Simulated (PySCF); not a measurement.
## How methods differ on the ionisation energy of Hs⁷²⁺

Hs⁷²⁺ [Kr] → Hs⁷³⁺ [Ar] 3d10 4s2 4p5 [4p1/2^2 4p3/2^3, M_J = 3/2], as a difference of total energies. All numbers are calculated (PySCF 2.14, the two-component X2C-1e Hamiltonian, in an uncontracted even-tempered set (15 s from 15 bohr⁻², ratio 2.8; 14 p from 20 bohr⁻², ratio 2.8; 9 d from 35 bohr⁻², ratio 2.8; 4 f from 85 bohr⁻², ratio 3)). Correlated levels: [Ne] frozen; the 70 highest virtual spinors dropped. "Screened" scales the spin-orbit matrix elements by Boettger's factors to mimic the two-electron term; Breit and QED terms are absent.

```json
{"method": "GHF (screened spin-orbit)", "ionisation energy (eV)": "5684.5"}
{"method": "GMP2 (screened spin-orbit)", "ionisation energy (eV)": "5686.0"}
```

Breit and QED terms and the two-electron picture change are absent.

For comparison: 5700 ± 70 eV (theoretical estimate listed by NIST; NIST Atomic Spectra Database, ionization energies).
